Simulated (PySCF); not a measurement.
PySCF input (BP86/def2-TZVPD):

```python
from pyscf import gto, scf, dft

mol = gto.M(
    atom='''
    Na   -0.00000000   -0.00000000   -1.12369133
    F     0.00000000    0.00000000    1.37340051
    ''',
    basis='def2-tzvpd',
    charge=1,
    spin=1,
    symmetry='C2v',
    verbose=4,
)

mf = dft.UKS(mol, xc='bp86').density_fit(auxbasis='def2-universal-jkfit')
mf.grids.level = 3
mf.conv_tol = 1e-9
mf.max_cycle = 100
mf.max_memory = 1500
mf.kernel()
if not mf.converged:
    mf = mf.newton()
    mf.kernel(mf.make_rdm1())
mf.analyze()
```

Output:

```
PySCF version 2.14.0

[INPUT] verbose = 4
[INPUT] num. atoms = 2
[INPUT] num. electrons = 19
[INPUT] charge = 1
[INPUT] spin (= nelec alpha-beta = 2S) = 1
[INPUT] symmetry C2v subgroup None
[INPUT] Mole.unit = angstrom
[INPUT] Symbol           X                Y                Z      unit          X                Y                Z       unit  Magmom
[INPUT]  1 Na     0.000000000000   0.000000000000  -1.123691330000 AA    0.000000000000   0.000000000000  -2.123468862248 Bohr   0.0
[INPUT]  2 F      0.000000000000   0.000000000000   1.373400510000 AA    0.000000000000   0.000000000000   2.595350823238 Bohr   0.0

nuclear repulsion = 20.9798226248178
point group symmetry = Coov, use subgroup C2v
symmetry origin: [ 0.00000000e+00  0.00000000e+00 -3.77945213e-09]
symmetry axis x: [1. 0. 0.]
symmetry axis y: [0. 1. 0.]
symmetry axis z: [0. 0. 1.]
num. orbitals of irrep A1 = 34
num. orbitals of irrep A2 = 7
num. orbitals of irrep B1 = 17
num. orbitals of irrep B2 = 17
number of shells = 27
number of NR pGTOs = 111
number of NR cGTOs = 75
basis = def2-tzvpd
ecp = {}

******** <class 'pyscf.df.df_jk.DFSymAdaptedUKS'> ********
method = DFSymAdaptedUKS
initial guess = minao
damping factor = 0
level_shift factor = 0
DIIS = <class 'pyscf.scf.diis.CDIIS'>
diis_start_cycle = 1
diis_space = 8
diis_damp = 0
SCF conv_tol = 1e-09
SCF conv_tol_grad = None
SCF max_cycles = 100
direct_scf = False
number electrons alpha = 10  beta = 9
XC library pyscf.dft.libxc version 7.1.2
    S. Lehtola, C. Steigemann, M. J. T. Oliveira, and M. A. L. Marques,  SoftwareX 7, 1–5 (2018)
XC functionals = bp86
    A. D. Becke,  Phys. Rev. A 38, 3098 (1988)
    J. P. Perdew,  Phys. Rev. B 33, 8822 (1986)
    J. P. Perdew,  Phys. Rev. B 34, 7406–7406 (1986)
radial grids:
    Treutler-Ahlrichs [JCP 102, 346 (1995); DOI:10.1063/1.469408] (M4) radial grids

becke partition: Becke, JCP 88, 2547 (1988); DOI:10.1063/1.454033
pruning grids: <function nwchem_prune>
grids dens level: 3
symmetrized grids: C2v
atomic radii adjust function: <function treutler_atomic_radii_adjust>
small_rho_cutoff = 0
Freeze 0 electrons in irreps []
    19 free electrons in irreps A1 A2 B1 B2
[...]
beta  HOMO (B1) = -0.593838422359114  LUMO (B2) = -0.555765157055286
  HOMO = -0.593838422359  LUMO = -0.555765157055  gap/eV = 1.03603
Extra cycle  E= -261.854518995177  delta_E= -4.55e-13  |g|= 3.4e-06  |ddm|= 2.58e-06
converged SCF energy = -261.854518995177  <S^2> = 0.75137099  2S+1 = 2.0013705
**** SCF Summaries ****
Total Energy =                        -261.854518995176534
Nuclear Repulsion Energy =              20.979822624817835
One-electron Energy =                 -403.946271201539730
Two-electron Energy =                  121.111929581545354
Two-electron Coulomb Energy =          145.747996659833717
DFT Exchange-Correlation Energy =      -24.636067078288370
HOMO-LUMO gap [eV] =                     1.036026319224337
Wave-function symmetry = B2
alpha occupancy for each irrep:     A1   A2   B1   B2
                                     6    0    2    2
beta  occupancy for each irrep:     A1   A2   B1   B2
                                     6    0    2    1
**** MO energy ****
alpha MO #1 (A1 #1), energy= -38.2586749678272 occ= 1
alpha MO #2 (A1 #2), energy= -24.5992896508197 occ= 1
alpha MO #3 (A1 #3), energy= -2.35186824943867 occ= 1
alpha MO #4 (A1 #4), energy= -1.34307111525434 occ= 1
alpha MO #5 (B2 #1), energy= -1.327501625923 occ= 1
alpha MO #6 (B1 #1), energy= -1.32733785920563 occ= 1
alpha MO #7 (A1 #5), energy= -1.32546340779905 occ= 1
alpha MO #8 (B2 #2), energy= -0.708795417592412 occ= 1
alpha MO #9 (A1 #6), energy= -0.629649171335402 occ= 1
alpha MO #10 (B1 #2), energy= -0.620693552627901 occ= 1
alpha MO #11 (A1 #7), energy= -0.244799994043682 occ= 0
alpha MO #12 (B2 #3), energy= -0.15036219434125 occ= 0
alpha MO #13 (B1 #3), energy= -0.148566966888253 occ= 0
alpha MO #14 (A1 #8), energy= -0.146188801302856 occ= 0
alpha MO #15 (A1 #9), energy= -0.0868817382807532 occ= 0
alpha MO #16 (A1 #10), energy= -0.06661298625967 occ= 0
alpha MO #17 (B2 #4), energy= -0.0638323431172649 occ= 0
alpha MO #18 (B1 #4), energy= -0.0636286717620003 occ= 0
alpha MO #19 (B2 #5), energy= -0.0446868639749785 occ= 0
alpha MO #20 (B1 #5), energy= -0.0395218488383751 occ= 0
alpha MO #21 (A1 #11), energy= -0.0310278569718423 occ= 0
alpha MO #22 (A2 #1), energy= 0.0218637271764544 occ= 0
alpha MO #23 (A1 #12), energy= 0.0219046770309398 occ= 0
alpha MO #24 (A1 #13), energy= 0.0304470999176558 occ= 0
alpha MO #25 (B2 #6), energy= 0.0335241197689864 occ= 0
alpha MO #26 (B1 #6), energy= 0.034070651458157 occ= 0
alpha MO #27 (A1 #14), energy= 0.0599078910469989 occ= 0
alpha MO #28 (B2 #7), energy= 0.0698325181483503 occ= 0
alpha MO #29 (B1 #7), energy= 0.0714162629093726 occ= 0
alpha MO #30 (A1 #15), energy= 0.173476684951169 occ= 0
alpha MO #31 (A2 #2), energy= 0.27651487542774 occ= 0
alpha MO #32 (A1 #16), energy= 0.27748392806911 occ= 0
alpha MO #33 (A1 #17), energy= 0.367670762693166 occ= 0
alpha MO #34 (B2 #8), energy= 0.380751757989325 occ= 0
alpha MO #35 (B1 #8), energy= 0.390552524375136 occ= 0
alpha MO #36 (B2 #9), energy= 0.445229511455489 occ= 0
alpha MO #37 (B1 #9), energy= 0.471315523902968 occ= 0
alpha MO #38 (A1 #18), energy= 0.561898174628723 occ= 0
alpha MO #39 (A2 #3), energy= 0.756055540129804 occ= 0
alpha MO #40 (A1 #19), energy= 0.756055705748722 occ= 0
alpha MO #41 (B2 #10), energy= 0.777576632564795 occ= 0
alpha MO #42 (B1 #10), energy= 0.778591401344855 occ= 0
alpha MO #43 (A1 #20), energy= 0.805047567999381 occ= 0
alpha MO #44 (A1 #21), energy= 0.87119599892015 occ= 0
alpha MO #45 (B2 #11), energy= 0.918562171030944 occ= 0
alpha MO #46 (B1 #11), energy= 0.919177802293892 occ= 0
alpha MO #47 (A1 #22), energy= 1.01806430609783 occ= 0
alpha MO #48 (A1 #23), energy= 1.85962956590349 occ= 0
alpha MO #49 (A2 #4), energy= 1.86486215136698 occ= 0
alpha MO #50 (B2 #12), energy= 1.91570002822193 occ= 0
alpha MO #51 (B1 #12), energy= 1.96322218472301 occ= 0
alpha MO #52 (A1 #24), energy= 1.97608214045417 occ= 0
alpha MO #53 (B2 #13), energy= 2.8402102589227 occ= 0
alpha MO #54 (B1 #13), energy= 2.90879914816073 occ= 0
alpha MO #55 (A1 #25), energy= 3.07592852836996 occ= 0
alpha MO #56 (A1 #26), energy= 3.17808212740008 occ= 0
alpha MO #57 (A1 #27), energy= 3.6078698590167 occ= 0
alpha MO #58 (A2 #5), energy= 5.27231455258152 occ= 0
alpha MO #59 (A1 #28), energy= 5.27231481668897 occ= 0
alpha MO #60 (B2 #14), energy= 5.28220178683335 occ= 0
alpha MO #61 (B1 #14), energy= 5.28237607508212 occ= 0
alpha MO #62 (A1 #29), energy= 5.32686205737186 occ= 0
alpha MO #63 (B2 #15), energy= 6.38498824816057 occ= 0
alpha MO #64 (A1 #30), energy= 6.39348878608362 occ= 0
alpha MO #65 (B1 #15), energy= 6.3965172339993 occ= 0
alpha MO #66 (A2 #6), energy= 6.42472973128399 occ= 0
alpha MO #67 (B2 #16), energy= 6.42498418274044 occ= 0
alpha MO #68 (B1 #16), energy= 6.47620748203375 occ= 0
alpha MO #69 (A1 #31), energy= 6.47749783480347 occ= 0
alpha MO #70 (A1 #32), energy= 7.90322125424393 occ= 0
alpha MO #71 (A2 #7), energy= 7.91797553808759 occ= 0
alpha MO #72 (B2 #17), energy= 7.94966997137359 occ= 0
alpha MO #73 (B1 #17), energy= 8.02507478500475 occ= 0
alpha MO #74 (A1 #33), energy= 8.04236009211843 occ= 0
alpha MO #75 (A1 #34), energy= 56.0042183609565 occ= 0
beta  MO #1 (A1 #1), energy= -38.2586810374939 occ= 1
beta  MO #2 (A1 #2), energy= -24.570608636633 occ= 1
beta  MO #3 (A1 #3), energy= -2.35188094151336 occ= 1
beta  MO #4 (B2 #1), energy= -1.32750696952324 occ= 1
beta  MO #5 (B1 #1), energy= -1.3273489899519 occ= 1
beta  MO #6 (A1 #4), energy= -1.32728263908283 occ= 1
beta  MO #7 (A1 #5), energy= -1.26971832018334 occ= 1
beta  MO #8 (A1 #6), energy= -0.602937416985704 occ= 1
beta  MO #9 (B1 #2), energy= -0.593838422359114 occ= 1
beta  MO #10 (B2 #2), energy= -0.555765157055286 occ= 0
beta  MO #11 (A1 #7), energy= -0.243790076928555 occ= 0
beta  MO #12 (B1 #3), energy= -0.148289966265835 occ= 0
beta  MO #13 (B2 #3), energy= -0.147935394588838 occ= 0
beta  MO #14 (A1 #8), energy= -0.143075727171002 occ= 0
beta  MO #15 (A1 #9), energy= -0.0859644232723226 occ= 0
beta  MO #16 (A1 #10), energy= -0.066447461871877 occ= 0
beta  MO #17 (B1 #4), energy= -0.0638165195202969 occ= 0
beta  MO #18 (B2 #4), energy= -0.0637785749373361 occ= 0
beta  MO #19 (B1 #5), energy= -0.0382479316323401 occ= 0
beta  MO #20 (B2 #5), energy= -0.0333928414356826 occ= 0
beta  MO #21 (A1 #11), energy= -0.0281969125847397 occ= 0
beta  MO #22 (A2 #1), energy= 0.0220499441375757 occ= 0
beta  MO #23 (A1 #12), energy= 0.0221620064425835 occ= 0
beta  MO #24 (A1 #13), energy= 0.0320976080376102 occ= 0
beta  MO #25 (B1 #6), energy= 0.0344134740200028 occ= 0
beta  MO #26 (B2 #6), energy= 0.0347201558064358 occ= 0
beta  MO #27 (A1 #14), energy= 0.0628683141872256 occ= 0
```
